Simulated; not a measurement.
Mean bond length (Å) of eight silicon and germanium compounds: PBE-D3(BJ) beside B3LYP-D3(BJ), computed with an electronic-structure code for isolated molecules in the bases named; differences from unrounded values. The eight are the first of their class met in an unordered collection, after screening for sound electronic states; none was chosen by its value. Each level has its own optimised geometry.

```csv
molecule,basis,B3LYP-D3(BJ),PBE-D3(BJ),difference
"CH4BrClO2Si, SMILES CO[Si](O)(Cl)Br",def2-SVP,1.472,1.481,0.009
"C3H8O2Si, SMILES [C@H]1(C)OC[Si@@H]1O",def2-SVP,1.355,1.363,0.008
"CH8FN3Si, SMILES N[Si](N)(N)CF",def2-SVP,1.293,1.301,0.009
"C₃H₈OSi₂, SMILES O[SiH2]C#CC[SiH3]",def2-SVP,1.438,1.448,0.010
"C3H7FOSi, SMILES C[SiH2]O/C=C\F",def2-SVP,1.338,1.347,0.009
"Si(F)3(Et) (C₂H₅F₃Si), SMILES CC[Si](F)(F)F",def2-SVP,1.372,1.380,0.008
"C2H9GeN, SMILES C[CH2][GeH2][NH2]",def2-SVP,1.334,1.342,0.007
"CH8N2O2Si, SMILES CN[Si](N)(O)O",def2-SVP,1.270,1.279,0.009
```

PBE-D3(BJ) lies below B3LYP-D3(BJ) in 0 and above it in 8 of the eight; the mean signed difference is 0.009 and the largest 0.010 Å.
